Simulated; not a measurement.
Values are calculated unless marked as measured or tabulated.
Species: Bh I. Configuration: [Rn] 5f13 6d4 7s1 7p3 (not the ground configuration). Code: a radial shooting solver on a logarithmic mesh with Libxc functionals. Model: scalar-relativistic Kohn-Sham, PBE, spin-polarised, spherical densities, point nucleus; open shells are filled with parallel spins first (spin-orbit coupling, left out, can overturn this in heavy ions).

X-ray form factor f0, the Fourier transform of the density (f0(0) = 107):

sin(theta)/lambda (1/angstrom),f0 (electrons)
0.05,105.199
0.1,100.958
0.15,96.026
0.2,91.132
0.25,86.371
0.3,81.743
0.4,73.072
0.5,65.508
0.6,59.143
0.8,49.349
1,42.266
1.25,35.765
1.5,30.758
2,22.925

Run time: the calculation behind this took 0.59 s of wall time on one thread (processor not recorded).
